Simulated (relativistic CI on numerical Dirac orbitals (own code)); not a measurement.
Calculated levels, Db XXXI

These numbers are calculated, not measured: Dirac-Coulomb-Breit CI, separate exchange-only KLI orbitals for each configuration, a model potential for QED, unscaled Slater integrals (own radial code, finite nucleus).

CI space (outside the closed core [Kr] 4d10 4f14): 5s2 5p6 5d7, 5s2 5p6 5d6 5f, 5s2 5p5 5d8, 5s2 5p4 5d9, 5s2 5p6 5d6 6s, 5s2 5p6 5d6 5g, 5s 5p6 5d8, 5s2 5p6 5d6 6p, 5s2 5p6 5d5 5f 6s, 5s2 5p6 5d5 6s2, 5p6 5d9, 5s2 5p6 5d6 6d, 5s2 5p6 5d5 6p2, 5s 5p5 5d9, 5s2 5p6 5d6 7s, 5s 5p6 5d7 6s. Levels of other configurations are missing.

The lowest level is 5s2 5p6 5d7 4F_9/2, with 57 % of that term; Hund's rules for 5s2 5p6 5d7 give 4F with J = 9/2, in agreement.

| No. | Configuration | Term | J | E (cm⁻¹) | % | Next component (%) | Landé g |
| --- | --- | --- | --- | --- | --- | --- | --- |
| 1 | 5s2 5p6 5d7 | 4F | 9/2 | 0 | 57 | 37 2G | 1.222 |
| 2 | 5s2 5p6 5d7 | 2P | 3/2 | 25317 | 49 | 28 2D | 1.214 |
| 3 | 5s2 5p6 5d7 | 2D | 5/2 | 43183 | 51 | 23 4P | 1.222 |
| 4 | 5s2 5p6 5d7 | 4F | 7/2 | 191549 | 84 | 15 2G | 1.183 |
| 5 | 5s2 5p6 5d7 | 4F | 9/2 | 209716 | 37 | 37 2H | 1.117 |
| 6 | 5s2 5p6 5d7 | 4P | 3/2 | 211952 | 37 | 31 2D | 1.039 |
| 7 | 5s2 5p6 5d7 | 4P | 5/2 | 217162 | 57 | 21 4F | 1.380 |
| 8 | 5s2 5p6 5d7 | 4P | 1/2 | 219975 | 50 | 50 2P | 1.672 |
| 9 | 5s2 5p6 5d7 | 2H | 11/2 | 231460 | 100 |  | 1.088 |
| 10 | 5s2 5p6 5d7 | 2F | 7/2 | 243491 | 57 | 40 2G | 1.041 |
| 11 | 5s2 5p6 5d7 | 2F | 5/2 | 250375 | 59 | 33 2D | 1.012 |
| 12 | 5s2 5p6 5d7 | 2D | 3/2 | 291409 | 89 | 6 2P | 0.813 |
| 13 | 5s2 5p6 5d7 | 4F | 5/2 | 400783 | 66 | 30 2D | 1.093 |
| 14 | 5s2 5p6 5d7 | 4P | 3/2 | 408588 | 37 | 35 4F | 1.145 |
| 15 | 5s2 5p6 5d7 | 2P | 1/2 | 421919 | 50 | 50 4P | 1.658 |
| 16 | 5s2 5p6 5d7 | 2H | 9/2 | 425670 | 57 | 37 2G | 1.005 |
| 17 | 5s2 5p6 5d7 | 2G | 7/2 | 429850 | 46 | 41 2F | 1.036 |
| 18 | 5s2 5p6 5d7 | 2D | 5/2 | 484142 | 67 | 22 2F | 1.165 |
| 19 | 5s2 5p6 5d7 | 2D | 3/2 | 626298 | 51 | 26 4F | 0.838 |
| 20 | 5p5 5d8(3F) | 4G° | 11/2 | 1339969 | 85 | 10 2H° | 1.250 |
| 21 | 5p5 5d8(3F) | 4F° | 9/2 | 1346973 | 39 | 23 2G° | 1.226 |
| 22 | 5p5 5d8(1D) | 2D° | 5/2 | 1348934 | 50 | 16 2F° | 1.186 |
| 23 | 5p5 5d8(1D) | 2P° | 1/2 | 1360502 | 36 | 21 2S° | 1.100 |
| 24 | 5p5 5d8(1D) | 2F° | 7/2 | 1364623 | 49 | 35 4D° | 1.230 |
| 25 | 5p5 5d8(3F) | 4D° | 7/2 | 1366403 | 17 | 14 5s2 5p6 5d6 5f 4D° | 1.240 |
| 26 | 5d6(3F) 5f | 4G° | 9/2 | 1381012 | 20 | 19 2H° | 1.086 |
| 27 | 5p5 5d8(1D) | 2P° | 3/2 | 1383893 | 17 | 13 5s2 5p6 5d6 5f 2P° | 1.249 |
| 28 | 5d6(3F) 5f | 4H° | 11/2 | 1386613 | 22 | 20 4G° | 1.155 |
| 29 | 5d6(3F) 5f | 4D° | 5/2 | 1393488 | 18 | 16 4F° | 1.237 |
| 30 | 5d6(3P) 5f | 4D° | 3/2 | 1400403 | 25 | 14 4P° | 1.297 |
| 31 | 5d6(3P) 5f | 4D° | 1/2 | 1403742 | 52 | 27 2P° | 0.478 |
| 32 | 5d6(3P) 5f | 4F° | 5/2 | 1405042 | 18 | 16 2F° | 1.120 |
| 33 | 5d6(3F) 5f | 4H° | 13/2 | 1408955 | 24 | 17 4I° | 1.147 |
| 34 | 5s2 5p6 5d6 5f | 2G° | 7/2 | 1422262 | 19 | 14 2F° | 1.096 |
| 35 | 5d6(3P) 5f | 2G° | 9/2 | 1422340 | 21 | 19 2H° | 1.087 |
| 36 | 5d6(3P) 5f | 4F° | 7/2 | 1429547 | 23 | 16 4G° | 1.138 |
| 37 | 5d6(3P) 5f | 2D° | 3/2 | 1434050 | 19 | 17 4F° | 1.086 |
| 38 | 5p5 5d8(3F) | 2D° | 5/2 | 1443289 | 33 | 9 2F° | 1.151 |
| 39 | 5d6(3F) 5f | 4H° | 13/2 | 1444499 | 33 | 26 2I° | 1.141 |
| 40 | 5p5 5d8(1S) | 2P° | 3/2 | 1449046 | 41 | 14 4D° | 1.186 |
| 41 | 5d6(3F) 5f | 4I° | 15/2 | 1451362 | 41 | 30 6H° | 1.196 |
| 42 | 5s2 5p6 5d6 5f | 4F° | 7/2 | 1457982 | 21 | 19 4D° | 1.274 |
| 43 | 5d6(1S) 5f | 2F° | 5/2 | 1466833 | 31 | 23 4G° | 0.946 |
| 44 | 5d6(3P) 5f | 4G° | 11/2 | 1471643 | 38 | 20 2H° | 1.206 |
| 45 | 5d6(3P) 5f | 4F° | 9/2 | 1475661 | 32 | 24 2G° | 1.203 |
| 46 | 5d6(3F) 5f | 4F° | 9/2 | 1481843 | 19 | 18 4G° | 1.185 |
| 47 | 5d6(3P) 5f | 4D° | 3/2 | 1496919 | 29 | 18 2D° | 1.203 |
| 48 | 5s2 5p6 5d6 5f | 4G° | 11/2 | 1499823 | 16 | 16 4H° | 1.117 |
| 49 | 5d6(3F) 5f | 4P° | 1/2 | 1502298 | 27 | 24 4D° | 1.339 |
| 50 | 5s2 5p6 5d6 5f | 2F° | 5/2 | 1512792 | 19 | 17 4F° | 1.090 |
| 51 | 5d6(1G) 5f | 2D° | 3/2 | 1525723 | 19 | 13 4F° | 1.330 |
| 52 | 5d6(1S) 5f | 2F° | 7/2 | 1533698 | 28 | 22 4D° | 1.175 |
| 53 | 5d6(1G) 5f | 2F° | 5/2 | 1536832 | 22 | 17 4G° | 1.051 |
| 54 | 5p5 5d8(3F) | 4F° | 7/2 | 1539474 | 19 | 11 2F° | 1.165 |
| 55 | 5p5 5d8(3F) | 4G° | 9/2 | 1542034 | 46 | 24 2G° | 1.151 |
| 56 | 5d6(3P) 5f | 4F° | 7/2 | 1542250 | 17 | 15 2G° | 1.090 |
| 57 | 5p5 5d8(3F) | 4D° | 5/2 | 1544388 | 25 | 14 5s2 5p6 5d6 5f 4D° | 1.139 |
| 58 | 5p5 5d8(3F) | 2D° | 3/2 | 1550820 | 26 | 25 4D° | 0.995 |
| 59 | 5p5 5d8(3P) | 2S° | 1/2 | 1552494 | 24 | 18 4D° | 1.350 |
| 60 | 5d6(5D) 5f | 6G° | 7/2 | 1555665 | 19 | 19 4G° | 1.078 |
| 61 | 5p5 5d8(3P) | 4S° | 3/2 | 1559910 | 13 | 11 5s2 5p6 5d6 5f 4P° | 1.352 |
| 62 | 5d6(5D) 5f | 6G° | 9/2 | 1562866 | 22 | 20 4I° | 1.054 |
| 63 | 5d6(5D) 5f | 6D° | 1/2 | 1566600 | 47 | 22 4P° | 2.290 |
| 64 | 5p5 5d8(3P) | 4P° | 5/2 | 1568460 | 29 | 12 2F° | 1.260 |
| 65 | 5s2 5p6 5d6 5f | 4H° | 7/2 | 1569622 | 17 | 11 4F° | 1.082 |
| 66 | 5d6(3H) 5f | 4I° | 11/2 | 1573009 | 33 | 19 4H° | 1.067 |
| 67 | 5d6(5D) 5f | 4F° | 9/2 | 1577312 | 21 | 16 2G° | 1.140 |
| 68 | 5p5 5d8(3P) | 4D° | 5/2 | 1577454 | 29 | 17 2F° | 1.224 |
| 69 | 5d6(5D) 5f | 6G° | 3/2 | 1578170 | 15 | 14 4D° | 1.155 |
| 70 | 5p5 5d8(1G) | 2G° | 7/2 | 1578297 | 22 | 17 2F° | 1.128 |

Energies count from the lowest computed level; ° marks odd parity. Percentages are summed over parent terms; the parents shown are those of the largest component, closed shells are left out there.

The mean weight of the leading LS term, summed over parents, in these 70 levels is 36 %, and that of the leading jj configuration (from the same eigenvectors) 78 %, so jj coupling describes them better and the LS labels are nominal.

At this charge energies of transitions that change n are usually good to better than 1 %, and those within a shell (Δn = 0) to a few per cent. Terms inside the open d or f shell come out 10 to 20 % too wide with unscaled integrals.

LS names give the leading component of a level, which can be under half, so a name can repeat, a term be missing and a line seem to break the LS rules.

Cost: the run behind this took 2.3 s of wall time on one thread (processor not recorded).
